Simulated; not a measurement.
CF3, SMILES F[C-](F)F, charge -1.

The structure is a stationary point at ωB97X-D3(BJ)/def2-SVPD.

Two levels are set side by side: PBE/def2-SVPD and CAM-B3LYP/def2-SVPD. Energy differences of separate SCF runs at the same geometry; the states with an electron removed or added have multiplicity 2. Differences are taken from unrounded values.

```tsv
quantity	CAM-B3LYP
vertical ionisation energy (eV)	3.12
vertical singlet–triplet gap (eV)	5.56
```

**Question.** What does PBE give, and how far is it from CAM-B3LYP? (An estimate is asked for; the answer gives what the named calculation found.)

**Answer.** 
| quantity | PBE | PBE minus CAM-B3LYP |
|---|---|---|
| vertical ionisation energy (eV) | 2.74 | -0.38 |
| vertical singlet–triplet gap (eV) | 4.96 | -0.60 |
